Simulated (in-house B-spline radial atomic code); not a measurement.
Configurations of Db4+, with energies counted from [Rn] 5f14 6d1. Level of theory: Dirac-Hartree-Fock, average of configuration, Fermi nucleus of rms radius 5.95995 fm; calculated with an all-electron radial atomic-structure program (B-spline basis). Energies include first-order Breit, QED and recoil terms.

Occupations are held fixed; configurations that lie above the ionisation limit could autoionise.

```
                       configuration  E - E(ref) (eV)  highest orbital  its <r> (bohr)
                       [Rn] 5f14 8p1           24.494            8p3/2           5.679
                       [Rn] 5f14 9s1           28.759            9s1/2           7.361
                      [Rn] 5f14 10g1           39.327           10g7/2           27.76
[Xe] 4f14 5d10 5f14 6s2 6p5 6d1 10s1           75.803           10s1/2           10.59
 [Xe] 4f14 5d10 5f14 6s2 6p5 6d1 8g1           80.122            8g7/2           16.96
[Xe] 4f14 5d10 5f14 6s2 6p5 6d1 10f1           80.222           10f7/2           18.23
 [Xe] 4f13 5d10 5f14 6s2 6p6 6d1 9p1           773.18            9p3/2           8.547
[Xe] 4f13 5d10 5f14 6s2 6p6 6d1 10s1           775.53           10s1/2           10.54
```

**Question.** Order these further configurations by energy, lowest first.
A. [Xe] 4f13 5d10 5f14 6s2 6p6 6d1 10g1
B. [Xe] 4f13 5d10 5f14 6s2 6p6 6d1 7g1
C. [Rn] 5f13 6d1 8g1
D. [Xe] 4f14 5d10 5f14 6s2 6p5 6d2
E. [Rn] 5f14 7p1

**Answer.** E (10.929 eV), D (41.816 eV), C (64.566 eV), B (778.26 eV), A (781.83 eV).

**Question.** How far above the reference does [Xe] 4f14 5d10 5f14 6s2 6p5 6d1 7f1 lie?

**Answer.** 71.999 eV; its least bound orbital is 7f7/2 with <r> = 6.418 bohr.

**Question.** How far above the reference does [Xe] 4f13 5d10 5f14 5g1 6s2 6p6 6d1 lie?

**Answer.** 771.57 eV; its least bound orbital is 5g7/2 with <r> = 5.412 bohr.

**Question.** How far above the reference does [Rn] 5f13 5g1 6d1 lie?

**Answer.** 56.239 eV; its least bound orbital is 5g7/2 with <r> = 5.409 bohr.

Run times: 18 timed runs behind this took 1.7 to 4.9 s of wall time each (median 2.4 s), on one thread (processor not recorded).
